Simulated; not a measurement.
Nudged elastic band run: CH$_{9}$BGeN$_{2}$O

input.yaml

```yaml
crystal:
  periodic: [false, false, false]
  atoms:
    - { symbol: C, position_ang: [-0.664305, -1.112656, 1.239633] }
    - { symbol: Ge, position_ang: [1.024192, -0.670943, 0.389052] }
    - { symbol: O, position_ang: [1.531734, -2.008696, -0.683742] }
    - { symbol: "N", position_ang: [0.874172, 0.792845, -0.693111] }
    - { symbol: B, position_ang: [-0.216993, 1.629449, -1.079104] }
    - { symbol: "N", position_ang: [-1.539751, 1.514478, -0.607788] }
    - { symbol: H, position_ang: [-0.531625, -1.991652, 1.88718] }
    - { symbol: H, position_ang: [-1.416125, -1.361353, 0.476147] }
    - { symbol: H, position_ang: [-1.025603, -0.278777, 1.860048] }
    - { symbol: H, position_ang: [2.160501, -0.464316, 1.420078] }
    - { symbol: H, position_ang: [2.157775, -2.603892, -0.259421] }
    - { symbol: H, position_ang: [1.746234, 1.022102, -1.158164] }
    - { symbol: H, position_ang: [0.010577, 2.522192, -1.871048] }
    - { symbol: H, position_ang: [-2.259464, 2.143109, -0.931668] }
    - { symbol: H, position_ang: [-1.873219, 0.817211, 0.041308] }
basis:
  gaussian: { orbitals: def2-SVP }
hamiltonian:
  xc: pbe0
neb:
  order_check: false
  images: 5
  f_tol: 0.03
  max_iterations: 49
  final_atoms:
    - { symbol: C, position_ang: [-0.66800728, -1.05602358, 1.38350951] }
    - { symbol: Ge, position_ang: [0.9972676, -0.71341452, 0.46178161] }
    - { symbol: O, position_ang: [1.22324539, -2.17979848, -0.53698401] }
    - { symbol: "N", position_ang: [0.9230945, 0.8000349, -0.57493681] }
    - { symbol: B, position_ang: [-0.15826416, 1.60186188, -1.05555936] }
    - { symbol: "N", position_ang: [-1.52067589, 1.38233974, -0.76706748] }
    - { symbol: H, position_ang: [-0.519137, -1.86030943, 2.11808467] }
    - { symbol: H, position_ang: [-1.42199751, -1.3980313, 0.65852446] }
    - { symbol: H, position_ang: [-1.03166862, -0.15969603, 1.90582293] }
    - { symbol: H, position_ang: [2.22996209, -0.56858518, 1.38357074] }
    - { symbol: H, position_ang: [2.09544828, -2.20760512, -0.9777007] }
    - { symbol: H, position_ang: [1.83553417, 1.12930428, -0.87554236] }
    - { symbol: H, position_ang: [0.11354886, 2.56134179, -1.7512183] }
    - { symbol: H, position_ang: [-1.88533806, 0.62727499, -0.20363609] }
    - { symbol: H, position_ang: [-2.23491237, 1.99040707, -1.13924881] }
  initial_path:
    images:
      - { positions_ang: [[-0.664305, -1.112656, 1.239633], [1.024192, -0.670943, 0.389052], [1.531734, -2.008696, -0.683742], [0.874172, 0.792845, -0.693111], [-0.216993, 1.629449, -1.079104], [-1.539751, 1.514478, -0.607788], [-0.531625, -1.991652, 1.88718], [-1.416125, -1.361353, 0.476147], [-1.025603, -0.278777, 1.860048], [2.160501, -0.464316, 1.420078], [2.157775, -2.603892, -0.259421], [1.746234, 1.022102, -1.158164], [0.010577, 2.522192, -1.871048], [-2.259464, 2.143109, -0.931668], [-1.873219, 0.817211, 0.041308]] }
      - { positions_ang: [[-0.59729312, -1.2087076, 1.23692193], [1.00397319, -0.68596654, 0.30292873], [1.62911311, -2.04238716, -0.64236632], [0.71101826, 0.64502125, -0.88401459], [-0.22674545, 1.6218296, -0.9440467], [-1.59919077, 1.66964046, -0.68524093], [-0.38578391, -1.99450227, 1.93657804], [-1.33439026, -1.54885579, 0.51011561], [-1.03378829, -0.34506261, 1.80734165], [2.08343956, -0.26711653, 1.29214866], [2.17358445, -2.59686288, -0.08338984], [1.54626811, 0.88802537, -1.38447017], [0.14168476, 2.46937131, -1.26679166], [-2.12738476, 2.26764219, -1.19100031], [-2.00640487, 1.0770322, 0.0246859]] }
      - { positions_ang: [[-0.53028124, -1.3047592, 1.23421086], [0.98375438, -0.70099009, 0.21680547], [1.72649221, -2.07607832, -0.60099065], [0.54786453, 0.49719751, -1.07491818], [-0.23649791, 1.61421021, -0.80898941], [-1.65863055, 1.82480292, -0.76269386], [-0.23994282, -1.99735255, 1.98597609], [-1.25265552, -1.73635857, 0.54408421], [-1.04197359, -0.41134822, 1.75463529], [2.00637812, -0.06991706, 1.16421932], [2.18939391, -2.58983375, 0.09264132], [1.34630222, 0.75394873, -1.61077633], [0.27279252, 2.41655062, -0.66253531], [-1.99530551, 2.39217538, -1.45033262], [-2.13959074, 1.3368534, 0.0080638]] }
      - { positions_ang: [[-0.46326937, -1.40081081, 1.23149978], [0.96353557, -0.71601363, 0.1306822], [1.82387132, -2.10976948, -0.55961497], [0.38471079, 0.34937376, -1.26582178], [-0.24625036, 1.60659081, -0.67393211], [-1.71807032, 1.97996537, -0.84014678], [-0.09410173, -2.00020282, 2.03537413], [-1.17092078, -1.92386136, 0.57805282], [-1.05015888, -0.47763383, 1.70192894], [1.92931668, 0.12728241, 1.03628997], [2.20520336, -2.58280463, 0.26867248], [1.14633633, 0.6198721, -1.8370825], [0.40390028, 2.36372993, -0.05827897], [-1.86322627, 2.51670857, -1.70966493], [-2.27277661, 1.5966746, -0.00855829]] }
      - { positions_ang: [[-0.53151534, -1.28588173, 1.28216969], [0.97477958, -0.71514726, 0.24104867], [1.62366267, -2.13311248, -0.55207132], [0.56417203, 0.49959414, -1.03552679], [-0.21692163, 1.6050145, -0.8011412], [-1.65227218, 1.78075683, -0.81578701], [-0.23578016, -1.95357169, 2.06294431], [-1.25461302, -1.74858467, 0.6048767], [-1.04399546, -0.37165457, 1.7698936], [2.02953181, -0.10467346, 1.15205023], [2.16861833, -2.45773813, -0.14678524], [1.37606894, 0.78968283, -1.51656912], [0.30711647, 2.42960055, -0.62259208], [-1.87059686, 1.88689738, -1.20765532], [-2.2601552, 1.72791876, -0.38545513]] }
      - { positions_ang: [[-0.59976131, -1.17095266, 1.3328396], [0.98602359, -0.71428089, 0.35141514], [1.42345403, -2.15645548, -0.54452766], [0.74363327, 0.64981452, -0.8052318], [-0.1875929, 1.60343819, -0.92835028], [-1.58647403, 1.58154829, -0.79142725], [-0.37745858, -1.90694056, 2.09051449], [-1.33830527, -1.57330798, 0.63170058], [-1.03783204, -0.2656753, 1.83785826], [2.12974695, -0.33662932, 1.26781048], [2.13203331, -2.33267162, -0.56224297], [1.60580155, 0.95949355, -1.19605574], [0.21033267, 2.49547117, -1.18690519], [-1.87796746, 1.25708618, -0.7056457], [-2.24753379, 1.85916291, -0.76235197]] }
      - { positions_ang: [[-0.66800728, -1.05602358, 1.38350951], [0.9972676, -0.71341452, 0.46178161], [1.22324539, -2.17979848, -0.53698401], [0.9230945, 0.8000349, -0.57493681], [-0.15826416, 1.60186188, -1.05555936], [-1.52067589, 1.38233974, -0.76706748], [-0.519137, -1.86030943, 2.11808467], [-1.42199751, -1.3980313, 0.65852446], [-1.03166862, -0.15969603, 1.90582293], [2.22996209, -0.56858518, 1.38357074], [2.09544828, -2.20760512, -0.9777007], [1.83553417, 1.12930428, -0.87554236], [0.11354886, 2.56134179, -1.7512183], [-1.88533806, 0.62727499, -0.20363609], [-2.23491237, 1.99040707, -1.13924881]] }
```

Launched with:

```bash
$ dft run input.yaml --threads 2 --pin off --max-ram 3072MiB --backend cpu --events-out ev --progress --plain --runs-dir out
```

Output, in part (warnings, iteration lines):

```
NEB end point (image 0): max|allowed force component| = 1.382e-2 eV/Å (the criterion of neb.relax_end_points is 1.000e-2)
WARN: NEB end point (image 6): max|allowed force component| = 6.954e-1 eV/Å (the criterion of neb.relax_end_points is 1.000e-2). That is over neb.f_tol: it is no minimum, so the barrier can be far off. Relax it first
NEB iter   1: max|band force component| = 1.847e2 eV/Å  barrier→ = 45.3586 eV  barrier← = 45.3930 eV  Δτ_max = 0.2000 Å  (194 SCF iters)
NEB iter   2: max|band force component| = 9.622e1 eV/Å  barrier→ = 22.1007 eV  barrier← = 22.1350 eV  Δτ_max = 0.2000 Å  (162 SCF iters)
NEB iter   3: max|band force component| = 4.012e1 eV/Å  barrier→ = 9.3133 eV  barrier← = 9.3477 eV  Δτ_max = 0.2000 Å  (154 SCF iters)
NEB iter   4: max|band force component| = 1.857e1 eV/Å  barrier→ = 4.5041 eV  barrier← = 4.5385 eV  Δτ_max = 0.2000 Å  (158 SCF iters)
NEB iter   5: max|band force component| = 8.426e0 eV/Å  barrier→ = 2.1998 eV  barrier← = 2.2342 eV  Δτ_max = 0.2000 Å  (149 SCF iters)
NEB iter   6: max|band force component| = 3.072e0 eV/Å  barrier→ = 1.3933 eV  barrier← = 1.4277 eV  Δτ_max = 0.2000 Å  (149 SCF iters)
NEB iter   7: max|band force component| = 2.816e0 eV/Å  barrier→ = 1.5031 eV  barrier← = 1.5375 eV  Δτ_max = 0.1993 Å  (147 SCF iters)
NEB iter   8: max|band force component| = 3.223e0 eV/Å  barrier→ = 1.4515 eV  barrier← = 1.4859 eV  Δτ_max = 0.1010 Å  (148 SCF iters)
NEB iter   9: max|band force component| = 2.367e0 eV/Å  barrier→ = 1.3445 eV  barrier← = 1.3789 eV  Δτ_max = 0.1031 Å  (150 SCF iters)
NEB iter  10: max|band force component| = 1.979e0 eV/Å  barrier→ = 1.1621 eV  barrier← = 1.1965 eV  Δτ_max = 0.2000 Å  (150 SCF iters)
NEB iter  11: max|band force component| = 1.743e0 eV/Å  barrier→ = 0.8270 eV  barrier← = 0.8614 eV  Δτ_max = 0.1971 Å  (148 SCF iters)
NEB iter  12: max|band force component| = 2.116e0 eV/Å  barrier→ = 0.5329 eV  barrier← = 0.5672 eV  Δτ_max = 0.1971 Å  (145 SCF iters)
NEB iter  13: max|band force component| = 1.480e0 eV/Å  barrier→ = 0.5508 eV  barrier← = 0.5851 eV  Δτ_max = 0.1927 Å  (146 SCF iters)
NEB iter  14: max|band force component| = 1.714e0 eV/Å  barrier→ = 0.5878 eV  barrier← = 0.6221 eV  Δτ_max = 0.1849 Å  (147 SCF iters)
NEB iter  15: max|band force component| = 1.787e0 eV/Å  barrier→ = 0.6047 eV  barrier← = 0.6391 eV  Δτ_max = 0.1983 Å  (148 SCF iters)
NEB iter  16: max|band force component| = 1.485e0 eV/Å  barrier→ = 0.6558 eV  barrier← = 0.6902 eV  Δτ_max = 0.1993 Å  (143 SCF iters)
NEB iter  17: max|band force component| = 1.389e0 eV/Å  barrier→ = 0.7279 eV  barrier← = 0.7623 eV  Δτ_max = 0.1982 Å  (149 SCF iters)
NEB iter  18: max|band force component| = 1.331e0 eV/Å  barrier→ = 0.7433 eV  barrier← = 0.7776 eV  Δτ_max = 0.1004 Å  (146 SCF iters)
NEB iter  19: max|band force component| = 1.001e0 eV/Å  barrier→ = 0.6696 eV  barrier← = 0.7040 eV  Δτ_max = 0.1006 Å  (148 SCF iters)
NEB iter  20: max|band force component| = 2.136e-1 eV/Å  barrier→ = 0.5830 eV  barrier← = 0.6173 eV  CI = image 4  Δτ_max = 0.1966 Å  (148 SCF iters)
NEB iter  21: max|band force component| = 3.376e-1 eV/Å  barrier→ = 0.6143 eV  barrier← = 0.6486 eV  CI = image 4  Δτ_max = 0.0997 Å  (147 SCF iters)
NEB iter  22: max|band force component| = 8.293e-1 eV/Å  barrier→ = 0.5886 eV  barrier← = 0.6229 eV  CI = image 4  Δτ_max = 0.0500 Å  (148 SCF iters)
NEB iter  23: max|band force component| = 1.400e-1 eV/Å  barrier→ = 0.5761 eV  barrier← = 0.6105 eV  CI = image 4  Δτ_max = 0.1001 Å  (152 SCF iters)
NEB iter  24: max|band force component| = 1.167e-1 eV/Å  barrier→ = 0.5641 eV  barrier← = 0.5985 eV  CI = image 4  Δτ_max = 0.0500 Å  (148 SCF iters)
NEB iter  25: max|band force component| = 1.177e-1 eV/Å  barrier→ = 0.5594 eV  barrier← = 0.5938 eV  CI = image 4  Δτ_max = 0.0501 Å  (150 SCF iters)
NEB iter  26: max|band force component| = 9.963e-2 eV/Å  barrier→ = 0.5545 eV  barrier← = 0.5889 eV  CI = image 4  Δτ_max = 0.0503 Å  (150 SCF iters)
NEB iter  27: max|band force component| = 8.262e-2 eV/Å  barrier→ = 0.5493 eV  barrier← = 0.5836 eV  CI = image 4  Δτ_max = 0.1010 Å  (150 SCF iters)
NEB iter  28: max|band force component| = 1.146e-1 eV/Å  barrier→ = 0.5403 eV  barrier← = 0.5746 eV  CI = image 4  Δτ_max = 0.1011 Å  (149 SCF iters)
NEB iter  29: max|band force component| = 1.558e-1 eV/Å  barrier→ = 0.5341 eV  barrier← = 0.5684 eV  CI = image 4  Δτ_max = 0.1010 Å  (149 SCF iters)
NEB iter  30: max|band force component| = 2.924e-1 eV/Å  barrier→ = 0.5342 eV  barrier← = 0.5685 eV  CI = image 4  Δτ_max = 0.0502 Å  (148 SCF iters)
NEB iter  31: max|band force component| = 2.650e-1 eV/Å  barrier→ = 0.5303 eV  barrier← = 0.5647 eV  CI = image 4  Δτ_max = 0.0502 Å  (147 SCF iters)
NEB iter  32: max|band force component| = 1.708e-1 eV/Å  barrier→ = 0.5287 eV  barrier← = 0.5630 eV  CI = image 4  Δτ_max = 0.1006 Å  (150 SCF iters)
NEB iter  33: max|band force component| = 1.407e-1 eV/Å  barrier→ = 0.5282 eV  barrier← = 0.5626 eV  CI = image 4  Δτ_max = 0.1003 Å  (149 SCF iters)
NEB iter  34: max|band force component| = 1.113e-1 eV/Å  barrier→ = 0.5281 eV  barrier← = 0.5625 eV  CI = image 4  Δτ_max = 0.0999 Å  (143 SCF iters)
NEB iter  35: max|band force component| = 1.224e-1 eV/Å  barrier→ = 0.5281 eV  barrier← = 0.5625 eV  CI = image 4  Δτ_max = 0.0500 Å  (142 SCF iters)
NEB iter  36: max|band force component| = 1.020e-1 eV/Å  barrier→ = 0.5281 eV  barrier← = 0.5624 eV  CI = image 4  Δτ_max = 0.0500 Å  (139 SCF iters)
NEB iter  37: max|band force component| = 6.112e-2 eV/Å  barrier→ = 0.5281 eV  barrier← = 0.5624 eV  CI = image 4  Δτ_max = 0.0500 Å  (142 SCF iters)
NEB iter  38: max|band force component| = 5.741e-2 eV/Å  barrier→ = 0.5280 eV  barrier← = 0.5624 eV  CI = image 4  Δτ_max = 0.0500 Å  (135 SCF iters)
NEB iter  39: max|band force component| = 2.918e-1 eV/Å  barrier→ = 0.5280 eV  barrier← = 0.5624 eV  CI = image 4  Δτ_max = 0.0250 Å  (135 SCF iters)
NEB iter  40: max|band force component| = 1.129e-1 eV/Å  barrier→ = 0.5280 eV  barrier← = 0.5624 eV  CI = image 4  Δτ_max = 0.0500 Å  (136 SCF iters)
NEB iter  41: max|band force component| = 4.692e-2 eV/Å  barrier→ = 0.5280 eV  barrier← = 0.5624 eV  CI = image 4  Δτ_max = 0.0997 Å  (133 SCF iters)
NEB iter  42: max|band force component| = 6.887e-2 eV/Å  barrier→ = 0.5280 eV  barrier← = 0.5624 eV  CI = image 4  Δτ_max = 0.0500 Å  (136 SCF iters)
NEB iter  43: max|band force component| = 5.832e-2 eV/Å  barrier→ = 0.5280 eV  barrier← = 0.5624 eV  CI = image 4  Δτ_max = 0.0500 Å  (135 SCF iters)
NEB iter  44: max|band force component| = 4.044e-2 eV/Å  barrier→ = 0.5280 eV  barrier← = 0.5624 eV  CI = image 4  Δτ_max = 0.0997 Å  (133 SCF iters)
NEB iter  45: max|band force component| = 5.295e-2 eV/Å  barrier→ = 0.5280 eV  barrier← = 0.5624 eV  CI = image 4  Δτ_max = 0.0997 Å  (130 SCF iters)
NEB iter  46: max|band force component| = 6.105e-2 eV/Å  barrier→ = 0.5280 eV  barrier← = 0.5624 eV  CI = image 4  Δτ_max = 0.0997 Å  (124 SCF iters)
NEB iter  47: max|band force component| = 8.678e-2 eV/Å  barrier→ = 0.5280 eV  barrier← = 0.5624 eV  CI = image 4  Δτ_max = 0.0500 Å  (118 SCF iters)
NEB iter  48: max|band force component| = 9.448e-2 eV/Å  barrier→ = 0.5280 eV  barrier← = 0.5624 eV  CI = image 4  Δτ_max = 0.0250 Å  (118 SCF iters)
NEB iter  49: max|band force component| = 7.924e-2 eV/Å  barrier→ = 0.5280 eV  barrier← = 0.5624 eV  CI = image 4  Δτ_max = 0.0250 Å  (120 SCF iters)
Error: NEB band did not converge after 49 iterations: max|band force component| = 7.92e-2 eV/Å (threshold 3.0e-2); raise `neb.max_iterations` in a new run, which can start from the last band evaluated (`neb.initial_path`, with `crystal.atoms` and `neb.final_atoms` set to its first and last images), …
```

The run ended unconverged. The band didn't meet its force threshold, so its energies are provisional: the largest band force was still 0.08 eV/Å, and over the last iterations the top stayed at 0.53 eV. Neighbouring images lie up to 2.9 Å apart, so the band is torn or far too coarse. The end points aren't both relaxed to the band's threshold either. Inner images lie below an end point, which means an intermediate or an end that isn't the lowest structure nearby.

Final band (atoms are numbered from 1 in the order of the input):

```tsv
image	path coordinate (Å)	energy (eV)	height of N6 over the plane of its neighbours (Å)
0	0.00	0.00	0.01
1	1.63	-0.06	0.01
2	3.27	-0.09	0.04
3	4.90	-0.08	0.02
4	6.54	0.53	-0.40
5	9.40	-0.11	-0.06
6	12.28	-0.03	-0.01
```

Time of the run: 25 min on 2 threads of Arm Neoverse V1, with other jobs on the host, peak memory 0.46 GiB.
